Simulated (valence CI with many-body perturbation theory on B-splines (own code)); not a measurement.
**Energy levels of Ts66+**

Computed by relativistic CI+MBPT: five valence electrons over a frozen Dirac-Fock core [Kr] 4d10, a basis of 7 s, 7 p, 7 d, 7 f, 4 g, 2 h functions for each j, with the one-electron correlation potential Σ1 (screened to all orders), the two-electron term Σ2, the three-electron term Σ3, Breit, model QED; selected single and double excitations, second order for the rest, scaled by the run's own slope (own B-spline code, finite nucleus).

The last digits are not significant, and no measured levels were compared; by estimate large intervals hold to a few tenths of a per cent, small ones and those within an open d or f shell to about a per cent. Among the levels kept, up to 980 cm⁻¹ of a level comes from second order outside the variational space, and about a tenth of that is noise between levels of different J, which matters for small intervals. Only levels of the ground parity were solved; by the run's estimate the other parity begins above the list, which can be wrong where configurations are misplaced. The start configuration was taken from a lighter ion of the sequence.

Levels 1 to 45 of 191, with energies above the lowest level, (4f5/2^5) J=5/2. "Leading %" is the weight of the configuration and term that name the level; weights of strongly mixed levels are sums over their largest components and can fall short. In the jj column 3d3/2^4 stands for four electrons in 3d with j = 3/2. Lifetimes count E1, E2, E3, M1 and M2 decay at the calculated energies, and are blank where another channel may lead or the interval is too uncertain; long ones can be off by a factor of two.

```csv
No.,Configuration,Term,J,E (cm⁻¹),Leading %,Lifetime,Leading jj,g
1,4f⁵,⁴G°,5/2,0,33,,4f5/2^5 (99 %),0.795
2,4f⁵,⁴G°,7/2,396820,41,464 ns,4f5/2^4 4f7/2 (99 %),0.994
3,4f⁵,⁶H°,5/2,411850,29,543 ns,4f5/2^4 4f7/2 (98 %),0.911
4,4f⁵,⁴F°,3/2,421220,39,893 ns,4f5/2^4 4f7/2 (99 %),0.825
5,4f⁵,⁴D°,1/2,445150,37,1.21 ms,4f5/2^4 4f7/2 (98 %),0.049
6,4f⁵,²L°,15/2,445380,31,,4f5/2^4 4f7/2 (99 %),0.981
7,4f⁵,²H°,9/2,463820,27,219 μs,4f5/2^4 4f7/2 (98 %),0.997
8,4f⁵,²I°,11/2,476890,23,39.8 ms,4f5/2^4 4f7/2 (98 %),0.987
9,4f⁵,²K°,13/2,484120,26,2.38 ms,4f5/2^4 4f7/2 (98 %),0.977
10,4f⁵,²G°,7/2,511980,24,20.4 μs,4f5/2^4 4f7/2 (95 %),1.022
11,4f⁵,²H°,9/2,539720,21,174 μs,4f5/2^4 4f7/2 (96 %),1.024
12,4f⁵,²D°,5/2,557600,21,6.88 μs,4f5/2^4 4f7/2 (97 %),1.173
13,4f⁵,²H°,11/2,574980,25,,4f5/2^4 4f7/2 (96 %),1.045
14,4f⁵,⁴P°,3/2,581100,25,34.7 μs,4f5/2^4 4f7/2 (98 %),1.415
15,4f⁵,²F°,7/2,705450,26,16.4 μs,4f5/2^4 4f7/2 (96 %),1.177
16,4f⁵,⁶H°,9/2,825910,44,265 ns,4f5/2^3 4f7/2^2 (98 %),1.061
17,4f⁵,⁶F°,5/2,843240,34,256 ns,4f5/2^3 4f7/2^2 (98 %),0.925
18,4f⁵,⁶F°,7/2,849660,23,315 ns,4f5/2^3 4f7/2^2 (96 %),1.091
19,4f⁵,⁴M°,15/2,849890,36,528 ns,4f5/2^3 4f7/2^2 (99 %),1.038
20,4f⁵,⁴F°,3/2,858740,43,382 ns,4f5/2^3 4f7/2^2 (99 %),0.791
21,4f⁵,⁶F°,1/2,859930,48,363 ns,4f5/2^3 4f7/2^2 (98 %),0.148
22,4f⁵,⁶H°,11/2,860430,36,509 ns,4f5/2^3 4f7/2^2 (96 %),1.047
23,4f⁵,⁴M°,17/2,867170,50,774 ns,4f5/2^3 4f7/2^2 (100 %),1.014
24,4f⁵,⁴L°,13/2,868270,29,570 ns,4f5/2^3 4f7/2^2 (97 %),1.038
25,4f⁵,⁴F°,5/2,881550,21,399 ns,4f5/2^3 4f7/2^2 (96 %),1.180
26,4f⁵,⁴G°,7/2,897030,36,729 ns,4f5/2^3 4f7/2^2 (98 %),0.965
27,4f⁵,⁴I°,9/2,899050,25,648 ns,4f5/2^3 4f7/2^2 (96 %),1.071
28,4f⁵,²N°,21/2,902960,46,,4f5/2^3 4f7/2^2 (100 %),1.017
29,4f⁵,⁴L°,15/2,905820,45,1.16 μs,4f5/2^3 4f7/2^2 (99 %),1.001
30,4f⁵,²N°,19/2,906270,39,1.32 ms,4f5/2^3 4f7/2^2 (98 %),1.017
31,4f⁵,⁴P°,3/2,909530,39,805 ns,4f5/2^3 4f7/2^2 (98 %),1.615
32,4f⁵,²M°,17/2,913550,54,478 μs,4f5/2^3 4f7/2^2 (99 %),0.990
33,4f⁵,⁴H°,9/2,914680,36,943 ns,4f5/2^3 4f7/2^2 (97 %),1.032
34,4f⁵,⁴K°,13/2,916670,27,1.04 μs,4f5/2^3 4f7/2^2 (99 %),0.993
35,4f⁵,²H°,11/2,917160,25,1.40 μs,4f5/2^3 4f7/2^2 (98 %),0.990
36,4f⁵,²K°,13/2,927270,32,1.82 μs,4f5/2^3 4f7/2^2 (99 %),1.006
37,4f⁵,⁴I°,9/2,938580,26,636 ns,4f5/2^3 4f7/2^2 (98 %),1.029
38,4f⁵,⁴G°,11/2,940340,27,659 ns,4f5/2^3 4f7/2^2 (94 %),1.127
39,4f⁵,⁴G°,5/2,949420,35,1.37 μs,4f5/2^3 4f7/2^2 (97 %),0.855
40,4f⁵,²K°,15/2,955270,41,2.94 μs,4f5/2^3 4f7/2^2 (99 %),1.053
41,4f⁵,²F°,7/2,962070,27,1.01 μs,4f5/2^3 4f7/2^2 (97 %),1.128
42,4f⁵,²H°,11/2,972400,31,1.03 μs,4f5/2^3 4f7/2^2 (98 %),0.963
43,4f⁵,⁴G°,5/2,972980,44,460 ns,4f5/2^3 4f7/2^2 (98 %),1.028
44,4f⁵,⁴H°,7/2,983310,35,,4f5/2^3 4f7/2^2 (98 %),0.860
45,4f⁵,²D°,3/2,984460,31,863 ns,4f5/2^3 4f7/2^2 (99 %),1.207
```

Where two levels of one J and parity lie close, their mixing, g and order are uncertain.

The ionisation energy to 4f⁴ ³H4 of the next ion comes out as 4561.3 eV. All 191 levels together are meant to be complete up to 2178700 cm⁻¹.

The calculation behind this took 4.1 min (wall time) on one thread of Intel Xeon at 2.3 GHz. The host was shared with other jobs.
